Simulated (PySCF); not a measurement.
Isomers of C6H13N, from PBE0-D3(BJ)/def2-SVP geometry optimisation, gas phase in PySCF 2.14.0. One conformer each, no zero-point energy, no frequencies.

Question: Which is lowest in electronic energy at this level?
A. `[CH3:1][C:2]1([CH3:3])[CH2:4][CH2:5][CH2:6][NH:7]1` with C1–C2–C4–C5 -106°, C2–C4–C5–C6 -33°, C4–C5–C6–N7 42°, C5–C6–N7–C2 -37° (2,2-dimethylpyrrolidine): A = 3949, B = 2250, C = 2119 MHz, dipole 0.90 D
B. `[CH3:1][NH:2][CH:3]1[CH2:4][CH2:5][CH2:6][CH2:7]1` with C1–N2–C3–C4 -70°, N2–C3–C4–C5 -161°, C3–C4–C5–C6 23°, C4–C5–C6–C7 2°, C5–C6–C7–C3 -27°: A = 5645, B = 1732, C = 1430 MHz, dipole 0.84 D
C. `[CH3:1][CH2:2][C@H:3]([CH3:4])[N:5]1[CH2:6][CH2:7]1` with C1–C2–C3–C4 -63°, C2–C3–N5–C6 -83°: A = 4785, B = 1704, C = 1376 MHz, dipole 1.05 D
D. `[NH2:1][CH:2]1[CH2:3][CH2:4][CH2:5][CH2:6][CH2:7]1` with H–N1–C2–C3 64° and 180°, N1–C2–C3–C4 179°, C2–C3–C4–C5 55°, C3–C4–C5–C6 -55°, C4–C5–C6–C7 55°: A = 4280, B = 2218, C = 1611 MHz, dipole 1.23 D
E. `[CH2:1]1[CH2:2][CH2:3][CH2:4][NH:5][CH2:6][CH2:7]1` with C7–C1–C2–C3 84°, C1–C2–C3–C4 -67°, C2–C3–C4–N5 54°, C3–C4–N5–C6 -78° (hexamethyleneimine): A = 3246, B = 2988, C = 1778 MHz, dipole 0.88 D

Answer: D. That is `NC1CCCCC1` (cyclohexylamine), 8.7 kcal/mol below the next.

```tsv
SMILES	mapped SMILES	E (Eh)	relative (kcal/mol)	relative (kJ/mol)	dipole (D)
NC1CCCCC1	[NH2:1][CH:2]1[CH2:3][CH2:4][CH2:5][CH2:6][CH2:7]1	-290.68714	0.0	0.0	1.23
CC1(C)CCCN1	[CH3:1][C:2]1([CH3:3])[CH2:4][CH2:5][CH2:6][NH:7]1	-290.67331	8.7	36.3	0.90
C1CCCNCC1	[CH2:1]1[CH2:2][CH2:3][CH2:4][NH:5][CH2:6][CH2:7]1	-290.66928	11.2	46.9	0.88
CNC1CCCC1	[CH3:1][NH:2][CH:3]1[CH2:4][CH2:5][CH2:6][CH2:7]1	-290.66640	13.0	54.5	0.84
CC[C@H](C)N1CC1	[CH3:1][CH2:2][C@H:3]([CH3:4])[N:5]1[CH2:6][CH2:7]1	-290.63010	35.8	149.8	1.05
```

As drawn, the lowest has an N–H bond, which the highest lacks; the highest has a three-membered ring, which the lowest lacks.

Time and hardware: 5 timed runs behind this (PBE0-D3(BJ)/def2-SVP geometry optimisation; inputs of 20 atoms) needed 38 s to 2 min of wall time each (median 73 s), on one thread (processor not recorded).
